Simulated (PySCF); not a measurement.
## Broadened absorption spectrum of C4H11N2P

Compound: C4H11N2P.
InChI=1S/C4H11N2P/c1-5-3-4-6(2)7-5/h7H,3-4H2,1-2H3

Level of theory: PySCF 2.14.0, density-fitted response routines, TDDFT wB97X-D/def2-SVPD, vertical, gas phase, core orbitals frozen in the response. Geometry: GFN2-xTB, one conformer, isolated molecule.

Broadening: Gaussians 0.3 eV wide at half height, area fixed by f = 4.319×10⁻⁹ ∫ε dν̃. The width is an assumption, not a result. The curve ends short of the highest state used, and states not computed would add to its high-energy end.

λ (nm), ε (L mol⁻¹ cm⁻¹) and a bar:
```
    186.0       3559 ####################
    189.7       3706 #####################
    193.4       1558 #########
    197.1        338 ##
    200.8        435 ##
    204.5       1479 ########
    208.2       3083 #################
    211.9       4722 ###########################
    215.6       5342 ##############################
    219.3       3919 ######################
    223.0       1767 ##########
    226.7        498 ###
    230.4        108 #
    234.1        105 #
    237.8        306 ##
    241.5        641 ####
    245.2        905 #####
    248.9        889 #####
    252.6        626 ####
    256.3        325 ##
    260.0        128 #
    263.7         39 
    267.4          9 
    271.1          2
```

Q: Where are the band maxima, and which computed states make them?

A: 247 nm (5.02 eV), ε about 940, made up of S1 (100%); 215 nm (5.77 eV), ε about 5400, made up of S2 (87%) and S3 (13%); 188 nm (6.59 eV), ε about 4100, made up of S4 (51%) and S5 (49%) (ε in L mol⁻¹ cm⁻¹; maxima over ε = 5, shares over 10%). The states used: S1 5.02 eV (f 0.010); S2 5.74 eV (f 0.053); S3 5.95 eV (f 0.021); S4 6.56 eV (f 0.024); S5 6.63 eV (f 0.023); S6 6.96 eV (f 0.012); S7 7.15 eV (f 0.017); S8 7.27 eV (f 0.062).

Q: On this curve, what absorbance would a 10⁻⁴ mol/L sample give at 266 nm over a 1 cm path?

A: 266 nm is 4.661 eV, where ε is about 17 L mol⁻¹ cm⁻¹, so A = ε c l ≈ 0.0017 (Beer–Lambert, with the gas-phase spectrum and the assumed width).

Q: What would ε be at 5.77 eV, the highest of these maxima, with half the width (0.15 eV)?

A: About 8650 L mol⁻¹ cm⁻¹ against 5380, a factor of about 1.6; a lone state at its own centre would give exactly 2.

Q: Coming from long wavelengths, where does ε first pass 100 L mol⁻¹ cm⁻¹?

A: At about 261 nm (4.75 eV), 0.27 eV below S1.

Timing: the TDDFT wB97X-D/def2-SVPD run behind this (18 atoms in its input) took 49 s (wall time) on one thread of Arm Neoverse V2, with a peak memory of 0.99 GiB. The host was shared, so the time is rough.
